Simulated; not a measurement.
Problem. Neutral bohrium, [Rn] 5f14 6d5 7s2. All-electron calculation, non-relativistic Kohn-Sham, PBE, spin-polarised, spherical densities, point nucleus. Program: a radial shooting solver on a logarithmic mesh with Libxc functionals. Every spin shell is full or empty, so the densities are truly spherical. Functionals are evaluated on that one density, not self-consistently. Rank these exchange functionals by their error against the exact value of the orbitals, and give that value: LDA, B88, PBE, revPBE, OPTX, WC, EV93, TPSS, r2SCAN, MS2, MVS.

Solution. Exact: -553.071 hartree. From best to worst, with 100 (|E| - |E exact|)/|E exact| (equal figures are ties): MVS +0.02, B88 +0.05, r2SCAN -0.25, revPBE -0.27, PBE -0.33, TPSS -0.50, WC -0.55, EV93 -0.58, MS2 -0.69, OPTX +2.23, LDA -3.33.

Run time: the run behind this took 0.52 s of wall time on one thread (processor not recorded).
